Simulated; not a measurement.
Q: Coulomb parameter of the 5f shell of the berkelium ion Bk3+ in the model configuration [Rn] 5f7 7p1, as a second difference U = [E(n + 1) + E(n - 1) - 2 E(n)] / (1)^2 with all orbitals relaxed. "Bare": the charge of the atom changes with n. "Screened": the 7p shell takes up the change at fixed total charge, which measures U(5f,5f) + U(7p,7p) - 2 U(5f,7p). All-electron calculation, Dirac Kohn-Sham, BLYP, spin-unpolarised, spherical densities, point nucleus; open shells are shared between the two j in proportion to 2j + 1. Program: a radial shooting solver on a logarithmic mesh with Libxc functionals. Estimate both.

A: U(bare) = 15.474 eV, U(screened by 7p) = 5.915 eV.

Time and hardware: 5 timed runs behind this took 0.31 to 0.34 s of wall time each (median 0.32 s), on one thread (processor not recorded).
